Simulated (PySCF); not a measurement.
Match the calculated data to a structure.

All candidates are C6H7ClO2.

* Dipole: 0.48 D [CAM-B3LYP/def2-SVPD]
* Triplet: lowest triplet excitation (Tamm–Dancoff): 3.63 eV [TDA CAM-B3LYP/def2-SVPD]
* UV, strongest line: among the 8 lowest singlet transitions: S8 at 7.51 eV (165 nm, f = 0.016) [TDDFT CAM-B3LYP/def2-SVPD]
* UV, first state: lowest singlet excitation: 4.10 eV (302 nm, f = 0.000) [TDDFT CAM-B3LYP/def2-SVPD]
* Rotational structure: rotational constants A, B, C: 2.181, 0.880, 0.645 GHz [GFN2-xTB]
* Polarisability: 85.0 au [CAM-B3LYP/def2-SVPD]

Electronic properties: PySCF, gas phase, density fitting. Levels stand in brackets. Geometry: GFN2-xTB, one conformer, isolated molecule.

Question: Which candidate is it?
A. `COC(=O)C#CCCCl`
B. `O=C1CC(=O)[C@H](CCl)C1`
C. `CCOC(=O)C#CCCl`

Answer: B. It is `O=C1CC(=O)[C@H](CCl)C1`. Numbering: `[O:1]=[C:2]1[CH2:3][C:4](=[O:5])[C@H:6]([CH2:7][Cl:8])[CH2:9]1`. Its formula, C6H7ClO2, gives 3 degrees of unsaturation: 1 ring and 2 π bonds in the structure found. S1 is mainly HOMO→LUMO (weight 0.76); the largest Löwdin shares of the orbital it empties are 0.34 on a ketone oxygen, 0.25 on a ketone oxygen, 0.12 on an sp3 carbon next to a carbonyl and 0.08 on a ketone carbonyl carbon, of the orbital it fills 0.21 on a ketone carbonyl carbon, 0.17 on a ketone oxygen, 0.12 on a ketone carbonyl carbon and 0.11 on an sp3 carbon next to a carbonyl. The optimised geometry has point group C1 and is an asymmetric top.

The others, at the same levels:
- `COC(=O)C#CCCCl` fails: its computed lowest singlet excitation is 5.07 eV (245 nm, f = 0.000) (against 4.10 eV), lowest triplet excitation (Tamm–Dancoff) is 4.64 eV (against 3.63 eV) and static isotropic polarisability is 96.4 au (against 85.0 au).
- `CCOC(=O)C#CCCl` fails: its computed lowest singlet excitation is 4.80 eV (258 nm, f = 0.000) (against 4.10 eV), lowest triplet excitation (Tamm–Dancoff) is 4.41 eV (against 3.63 eV) and strongest line among the 8 lowest singlet transitions is S3 at 5.83 eV (213 nm, f = 0.159) (against S8 at 7.51 eV).

Each candidate is one conformer, not necessarily the lowest. Dipoles, sizes and rotational constants follow the conformer. The torsions of the flexible species, by atom-mapped SMILES:
- `[CH3:1][O:2][C:3](=[O:4])[C:5]#[C:6][CH2:7][CH2:8][Cl:9]`: C1–O2–C3–O4 0°, C6–C7–C8–Cl9 180°
- `[CH3:1][CH2:2][O:3][C:4](=[O:5])[C:6]#[C:7][CH2:8][Cl:9]`: C1–C2–O3–C4 84°, C2–O3–C4–O5 1°

The conformers of `O=C1CC(=O)[C@H](CCl)C1` aren't listed.

Timing: 3 timed runs behind this (TDDFT CAM-B3LYP/def2-SVPD; inputs of 16 atoms) needed 86 s to 2.9 min of wall time each, on one thread of Arm Neoverse N1 or Intel Xeon at 2.5 GHz (where recorded). Some hosts were shared with other jobs, which can slow a run.
